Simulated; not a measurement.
Removal energies from the tennessine ion Ts2+, [Rn] 5f14 6d10 7s2 7p3, by Delta-SCF beside the eigenvalue of the level emptied. Method: scalar-relativistic Kohn-Sham, PBEsol, spin-polarised, spherical densities, finite nucleus; Fermi nuclear charge, rms radius of each element as measured or else 0.836 A^(1/3) + 0.57 fm; computed with a radial shooting solver on a logarithmic mesh with Libxc functionals. Open shells are filled with parallel spins first.

removed from,final configuration,Delta-SCF (eV),-eigenvalue (eV)
7p,[Rn] 5f14 6d10 7s2 7p2,26.442,22.289
7s,[Rn] 5f14 6d10 7s1 7p3,45.955,40.747
6d,[Rn] 5f14 6d9 7s2 7p3,55.058,48.396
6p,[Hg] 5f14 6p5 6d10 7s2 7p3,128.41,120.65

Time and hardware: 5 timed runs behind this needed 0.51 s of wall time each, on one thread (processor not recorded).
